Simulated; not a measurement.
Consider the hydrogenolysis of the Si–N bond: `N[SiH2][SiH2]CO` + H₂ → `OC[SiH2][SiH3]` + NH₃.

Isolated molecules relaxed with PBE0-D4/def2-TZVP; ΔE leaves out vibrations. CCSD(T)/CBS is the MP2 limit (def2-TZVPP, def2-QZVPP) plus CCSD(T) − MP2 in def2-TZVPP, frozen cores. This one scheme is used for every species. Each species was taken in one conformer, which may not be the lowest.

```tsv
level	ΔE (kJ/mol)
HF/CBS(def2)	2.4
MP2/CBS(def2)	21.2
```

(1) What does CCSD(T)/CBS give? (An estimate is asked.)

Largest T1 diagnostic among the species: 0.012.

Answers

(1) Computed: +13.9 kJ/mol. The listed levels differ from it by -11.5, 7.3 kJ/mol.

The D4 term adds +7.8 kJ/mol with B3LYP and +4.4 kJ/mol with PBE0; it sums over pairs of atoms, weighted by their polarisabilities, and B3LYP, whose exchange is more repulsive, gets the larger term. In def2-TZVPP, CCSD(T) changes the Hartree–Fock value by +9.3 kJ/mol (the triples alone add +2.7 kJ/mol) and MP2 changes it by +16.5 kJ/mol.

B3LYP here is the variant with VWN-RPA as its local correlation; programs differ in this.

CCSD(T)/CBS has its own doubt, a few kJ/mol and more with outer-core shells, so smaller differences from it don't rank the levels.

Wall times of runs on species here (2 to 14 atoms): PBE0-D4/def2-TZVPP single point (4 runs), 0.05 to 2.8 s each; CCSD(T)/def2-TZVPP single point (4 runs), 0.1 s to 3.9 min each. They ran on 2 to 4 threads of various AMD EPYC and Arm Neoverse processors (where recorded). Some hosts were shared, so the times are rough. The program was a development build.
